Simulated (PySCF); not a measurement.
Isomers of H2B2O. Gas-phase values, no solvent. One relaxed conformer stands for each flexible species; it need not be the lowest. Strings in code marks are SMILES.

The S1 excitation (TDA) from two functionals at the same geometries (B3LYP-D3(BJ)/def2-TZVP), both in PySCF: PBE-D3(BJ)/def2-TZVP and TPSSh-D3(BJ)/def2-TZVP. Excitations are Tamm–Dancoff values on a coarser integration grid. The basis has no diffuse functions, so Rydberg states are missing or too high.

```tsv
species	PBE-D3(BJ)/def2-TZVP (eV)	TPSSh-D3(BJ)/def2-TZVP (eV)
`B1BO1`	4.02	4.26
`BB=O`	4.14	4.65
```

In both rows PBE lies below TPSSh, by up to 0.52 eV. The isomer HB=BOH is left out: PBE's closed-shell solution there has its HOMO above its LUMO, so it isn't the ground state and its excitations don't give S1.
